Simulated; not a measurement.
Consider the ligand exchange at the Sn–C bond: `B[CH2][SnH2][CH3]` + HCl → `B[CH2][SnH2][Cl]` + CH₄.

Computed with an electronic-structure code on PBE0-D4/def2-TZVP structures; ΔE is electronic, products minus reactants. CCSD(T)/CBS adds triple-zeta CCSD(T) − MP2 to the extrapolated MP2 energy (def2 sets, frozen cores). This one scheme is used for every species. Functionals use def2-TZVPP. B3LYP here is the variant with VWN-RPA as its local correlation; programs differ in this. Elements past krypton have def2 core potentials. For Sn outer-core shells are correlated without core-valence functions, which leaves a few kJ/mol of doubt a bond. Each species was taken in one conformer, which may not be the lowest.

| level | ΔE (kcal/mol) | difference from CCSD(T)/CBS |
| --- | --- | --- |
| PBE-D4 | -26.8 | -0.1 |
| r2SCAN-D4 | -28.6 | -1.9 |
| PBE0-D4 | -27.5 | -0.8 |
| B3LYP-D4 | -28.8 | -2.1 |
| ωB97X-V | -28.1 | -1.4 |
| ωB97M-V | -27.6 | -0.9 |
| B2PLYP | -28.2 | -1.5 |
| PBE | -27.0 | -0.3 |
| r2SCAN | -28.7 | -2.0 |
| PBE0 | -27.7 | -1.0 |
| B3LYP | -29.1 | -2.4 |
| HF/def2-TZVPP | -32.9 | -6.2 |
| MP2/def2-TZVPP | -25.8 | 0.9 |
| SCS-MP2/def2-TZVPP | -26.6 | 0.1 |
| CCSD/def2-TZVPP | -26.0 | 0.7 |
| CCSD(T)/def2-TZVPP | -25.4 | 1.3 |
| HF/def2-QZVPP | -33.1 | -6.4 |
| MP2/def2-QZVPP | -26.5 | 0.2 |
| SCS-MP2/def2-QZVPP | -27.4 | -0.7 |
| HF/CBS(def2) | -33.1 | -6.4 |
| MP2/CBS(def2) | -27.0 | -0.3 |
| CCSD/CBS(def2) | -27.3 | -0.6 |
| CCSD(T)/CBS | -26.7 | 0 |

Largest T1 diagnostic among the species: 0.012.

In def2-TZVPP, CCSD(T) changes the Hartree–Fock value by +7.5 kcal/mol (the triples alone add +0.6 kcal/mol) and MP2 changes it by +7.2 kcal/mol.

CCSD(T)/CBS has its own doubt, a few kJ/mol and more with outer-core shells, so smaller differences from it don't rank the levels.

Wall-clock times of runs on species here (2 to 13 atoms): B97M-V/def2-TZVPP single point (2 runs), 0.7 to 1 s each on 2 threads; B3LYP-D4/def2-TZVPP single point (4 runs), 0.25 to 5.5 s each on 2 to 4 threads; wB97X-V/def2-TZVPP single point (4 runs), 0.6 to 9 s each on 2 to 4 threads; CCSD(T)/def2-TZVPP single point (4 runs), 0.25 s to 4.3 min each on 2 to 4 threads. The processor was Arm Neoverse V1 (where recorded). Some hosts were shared, and the program was a development build.
